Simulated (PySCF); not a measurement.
Core levels of `N#C[c-]12->[Hf+]345([Cl])([Cl])([Cl])<-[cH]([cH]->3[cH]->41)[cH]->52`, C6H4Cl3HfN

Cartesian coordinates in Å; atom numbers follow the order of the lines, from 1:
```xyz
15

Hf   -0.0413    0.2026   -1.4390
C     0.4405   -0.7768    0.8259
C     1.2045   -1.9766    0.8933
N     1.8242   -2.9537    0.9587
C    -0.9792   -0.6947    0.7186
C    -1.3224    0.6707    0.6672
C    -0.1276    1.4367    0.7484
C     0.9623    0.5503    0.8487
H    -1.6583   -1.5439    0.6741
H    -2.3303    1.0717    0.5647
H    -0.0647    2.5239    0.7191
H     2.0165    0.8115    0.9192
Cl    2.1796    0.2050   -2.1938
Cl   -1.0684    2.0587   -2.4383
Cl   -1.0681   -1.6616   -2.4230
```

Calculated values (PySCF 2.14.0): core levels, PBE0/pcSseg-1 (x2c-TZVPall-2c with s functions decontracted on Hf, pcSseg-1 with s functions decontracted on Cl), gas phase, Gaussian nuclear model, structure from PBE0-D3(BJ)/def2-SVP.

Spinor energies are not binding energies: they lack relaxation and carry the functional's self-interaction error, while the splittings of deep shells compare well with spectra.

Problem. List the spinor energies −ε of Hf1 between 25 eV and 9 keV with their spin–orbit splittings (2c X2C, spin–orbit coupling included (SNSO)).

Solution. 
```tsv
shell	−ε (eV)	splitting (eV)
3s	2565.7	
3p1/2	2340.8	256.35
3p3/2	2084.4	
3d3/2	1705.2	55.57
3d5/2	1649.6	
4s	525.7	
4p1/2	433.2	58.83
4p3/2	374.4	
4d3/2	222.28	10.89
4d5/2	211.40	
5s	72.37	
5p1/2	45.49	7.78
5p3/2	37.71
```

The PySCF run behind this (15 atoms in its input) took 25 min on one thread of Arm Neoverse V1, with a peak memory of 3 GiB. The host was shared with other jobs.
